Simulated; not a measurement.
**From O to Se: the dipole moment**

One atom is swapped for its congeners: C2H8O2Si `CO[SiH2]OC`; C2H8OSSi `CO[SiH2]SC`; C2H8OSeSi `CO[SiH2][Se]C`. All are singlets with charge 0.

Shapes, held fixed at every level: PBE0-D4/def2-TZVP. Flexible molecules stand in one conformer, not always the lowest. Programs: an electronic-structure code. Values in D.

```tsv
level	C2H8O2Si	C2H8OSeSi
PBE-D4/def2-TZVPP	1.08	1.67
r2SCAN-D4/def2-TZVPP	1.10	1.81
B3LYP-D4/def2-TZVPP	1.08	1.81
wB97M-V/def2-TZVPP	1.11	1.84
```

Question: Estimate the column for C2H8OSSi from its neighbours.

Answer: The mean of the neighbours at wB97M-V/def2-TZVPP is 1.48 D, against 1.17 from the run: the member lies nearer O. All rows: PBE-D4/def2-TZVPP 1.21; r2SCAN-D4/def2-TZVPP 1.25; B3LYP-D4/def2-TZVPP 1.16; wB97M-V/def2-TZVPP 1.17 D. At wB97M-V/def2-TZVPP the dipole moment rises at every step, from 1.11 to 1.84 D. Every level shows the same order. Relativity is left out for Se unless named.

Run times: 12 timed runs behind this (inputs of 13 atoms) took 2.3 to 17 s of wall time each (median 5.1 s), on 2 to 4 threads of AMD EPYC 7R13 or Intel Xeon Platinum 8259CL, plus one NVIDIA H100 GPU for 8 of the runs. The hosts and some GPUs were shared with other jobs. The program was a development build.
